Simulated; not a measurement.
`[CH3][Sn]([OH])([OH])[F]` and `[CH3][SnH]([OH])[OH]` differ in one atom or group.

PBE0-D4/def2-TZVP geometries, multiplicity 1. Each molecule was computed in one conformer, which needn't be the lowest.

Elements past krypton have def2 core potentials.

```tsv
property	`[CH3][Sn]([OH])([OH])[F]`
size of the dipole moment (B3LYP/def2-TZVPP) / D	1.64
ideal-gas entropy at 298 K and 1 bar (rigid rotor, harmonic PBE0-D4/def2-TZVP) / J/(mol·K)	395
HOMO–LUMO gap (ωB97M-V/def2-TZVPP) / eV	12.05
HOMO energy (B3LYP/def2-TZVPP) / eV	-8.53
LUMO energy (PBE/def2-TZVPP) / eV	-2.00
LUMO energy (ωB97M-V/def2-TZVPP) / eV	0.85
```

**Question.** What does the change do to each property? (Estimate.)

**Answer.** The program gave:
```csv
property,`[CH3][SnH]([OH])[OH]`,shift
size of the dipole moment (B3LYP/def2-TZVPP) / D,1.17,-0.47
"ideal-gas entropy at 298 K and 1 bar (rigid rotor, harmonic PBE0-D4/def2-TZVP) / J/(mol·K)",366,-29
HOMO–LUMO gap (ωB97M-V/def2-TZVPP) / eV,12.05,0.00
HOMO energy (B3LYP/def2-TZVPP) / eV,-7.96,0.57
LUMO energy (PBE/def2-TZVPP) / eV,-1.11,0.89
LUMO energy (ωB97M-V/def2-TZVPP) / eV,1.49,0.64
```

With PBE0 the HOMO rises by 0.59 eV and the LUMO rises by 0.87 eV, so the gap widens by about 0.28 eV. PBE moves the HOMO by 0.52 eV and ωB97M-V by 0.64 eV. Dipoles are sizes alone; their direction can turn. Modes under 60 cm⁻¹, often nearly free rotors, make the harmonic entropy too high.

B3LYP here is the variant with VWN-RPA as its local correlation; programs differ in this.

Positive LUMOs are unbound, so they and the gaps depend on the basis.

Wall-clock times of runs on species here (10 atoms): PBE0-D4/def2-TZVPP single point (2 runs), 2.2 to 3.1 s each; B97M-V/def2-TZVPP single point (2 runs), 7.5 to 9 s each; wB97M-V/def2-TZVPP single point (2 runs), 8.5 to 13 s each; PBE0-D4/def2-TZVP relaxation (2 runs), 33 to 83 s each; PBE0-D4/def2-TZVP vibrational analysis (2 runs), 1.7 to 2.8 min each. They ran on 4 threads of Arm Neoverse V1 (where recorded). Some hosts were shared, and the program was a development build.
